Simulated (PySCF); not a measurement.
C₆H₁₄BO₂, charge +1, singlet, geometry from GFN2-xTB (a state made from the parent by changing its charge); HSE06/STO-3G run with PySCF.

PySCF was given this input:
```python
from pyscf import gto, scf, dft

mol = gto.M(
    atom='''
C     2.963180    1.184768    0.620944
C     2.580520    0.148796   -0.420691
C     3.123483   -1.235771   -0.115631
O     1.137012    0.072923   -0.495359
B    -0.000679   -0.118585   -0.066264
O    -1.138734   -0.373725    0.327274
C    -2.581144   -0.257779    0.359793
C    -2.949668    1.175570    0.697980
C    -3.134673   -0.718855   -0.976587
H     4.042996    1.301420    0.625637
H     2.644163    0.870042    1.611905
H     2.516658    2.149268    0.392757
H     2.886382    0.473387   -1.421739
H     2.785956   -1.956953   -0.855579
H     4.208889   -1.204796   -0.139043
H     2.806569   -1.564373    0.871447
H    -2.889039   -0.937524    1.162386
H    -4.028390    1.250121    0.800129
H    -2.628582    1.851780   -0.090988
H    -2.495866    1.482810    1.636798
H    -2.815829   -0.053206   -1.775328
H    -2.807062   -1.729912   -1.204591
H    -4.219868   -0.713091   -0.932646
''',
    basis='sto-3g',
    charge=1,
    spin=0,
    verbose=4,
)

mf = dft.RKS(mol)
mf.xc = 'hse06'
mf.kernel()
```

Task: What does PySCF print? Leave out banner, timings and long lists.

Result: 
```
PySCF version 2.14.0

[INPUT] verbose = 4
[INPUT] num. atoms = 23
[INPUT] num. electrons = 70
[INPUT] charge = 1
[INPUT] spin (= nelec alpha-beta = 2S) = 0
[INPUT] symmetry False subgroup None
[INPUT] Mole.unit = angstrom
[INPUT] Symbol           X                Y                Z      unit          X                Y                Z       unit  Magmom
[...]
nuclear repulsion = 443.527136549091
number of shells = 41
number of NR pGTOs = 177
number of NR cGTOs = 59
basis = sto-3g
ecp = {}

******** <class 'pyscf.dft.rks.RKS'> ********
method = RKS
initial guess = minao
damping factor = 0
level_shift factor = 0
DIIS = <class 'pyscf.scf.diis.CDIIS'>
diis_start_cycle = 1
diis_space = 8
diis_damp = 0
SCF conv_tol = 1e-09
SCF conv_tol_grad = None
SCF max_cycles = 50
direct_scf = True
direct_scf_tol = 1e-13
XC library pyscf.dft.libxc version 7.1.2
    S. Lehtola, C. Steigemann, M. J. T. Oliveira, and M. A. L. Marques,  SoftwareX 7, 1–5 (2018)
XC functionals = hse06
    J. Heyd, G. E. Scuseria, and M. Ernzerhof,  J. Chem. Phys. 118, 8207 (2003)
    J. Heyd, G. E. Scuseria, and M. Ernzerhof,  J. Chem. Phys. 124, 219906 (2006)
    A. V. Krukau, O. A. Vydrov, A. F. Izmaylov, and G. E. Scuseria,  J. Chem. Phys. 125, 224106 (2006)
radial grids:
    Treutler-Ahlrichs [JCP 102, 346 (1995); DOI:10.1063/1.469408] (M4) radial grids

becke partition: Becke, JCP 88, 2547 (1988); DOI:10.1063/1.454033
pruning grids: <function nwchem_prune>
grids dens level: 3
symmetrized grids: False
atomic radii adjust function: <function treutler_atomic_radii_adjust>
small_rho_cutoff = 0
Set gradient conv threshold to 3.16228e-05
Initial guess from minao.
tot grids = 264232
init E= -407.910682991782
[...]
cycle= 1 E= -406.554456449746  delta_E= 1.36  |g|= 0.611  |ddm|= 5.85
[...]
cycle= 2 E= -406.500226394554  delta_E= 0.0542  |g|= 0.785  |ddm|= 1.54
[...]
cycle= 3 E= -406.669631107843  delta_E= -0.169  |g|= 0.0649  |ddm|= 0.849
[...]
cycle= 4 E= -406.670846244907  delta_E= -0.00122  |g|= 0.0129  |ddm|= 0.0949
[...]
cycle= 5 E= -406.670895343393  delta_E= -4.91e-05  |g|= 0.000547  |ddm|= 0.0162
[...]
cycle= 6 E= -406.670895475067  delta_E= -1.32e-07  |g|= 0.000125  |ddm|= 0.00125
[...]
cycle= 7 E= -406.67089547669  delta_E= -1.62e-09  |g|= 2.03e-05  |ddm|= 0.000268
[...]
cycle= 8 E= -406.67089547686  delta_E= -1.7e-10  |g|= 9.94e-06  |ddm|= 3.76e-05
[...]
Extra cycle  E= -406.67089547668  delta_E= 1.81e-10  |g|= 1.61e-05  |ddm|= 2.96e-05
converged SCF energy = -406.67089547668
```
